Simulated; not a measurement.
Tl II, configuration [Hg].

Calculated with a radial shooting solver on a logarithmic mesh with Libxc functionals: scalar-relativistic Kohn-Sham, r2SCAN, spin-unpolarised, spherical densities, finite nucleus; meta-GGA in the generalised Kohn-Sham scheme; Fermi nuclear charge, rms radius 5.4759 fm.

Energy parts (eV):
| part | energy |
|---|---|
| total | -550836.37 |
| kinetic | 620075.22 |
| electron-nucleus | -1372857.46 |
| Hartree | 212251.91 |
| exchange-correlation | -10306.04 |

Orbitals (lengths in bohr, moments of r in powers of bohr; <r^-3> diverges for s and p1/2; r(max) is where P^2 peaks):
orbital  occ.  eigenvalue (eV)   r(max)  <r^-3>       <r^4>
1s          2        -85694.21  0.01003       -   3.762e-07
2s          2        -15293.77  0.05812       -  0.00005454
2p          6        -13155.45  0.04832   28150  0.00004495
3s          2        -3667.710   0.1638       -    0.001956
3p          6        -3049.574   0.1637    6517    0.002175
3d         10        -2407.038   0.1335   794.8    0.001675
4s          2        -831.1613   0.3689       -     0.04307
4p          6        -627.6741   0.3888    1586     0.05769
4d         10        -387.6886   0.3954   170.9     0.07854
5s          2        -140.8625   0.8090       -       1.094
4f         14        -122.6402   0.3590   34.09      0.1377
5p          6         -85.4437   0.9048   281.6       1.996
5d         10         -23.2960    1.113   18.37       8.940
6s          2         -16.5371    2.047       -       62.21
6p          0          -7.7498    2.646   22.54       205.5

The highest occupied level is 6s at -16.537 eV. The electron density at the nucleus is 2.719e+06 e/bohr^3 (large components only).

Time and hardware: the run behind this took 0.13 s on one thread (processor not recorded).
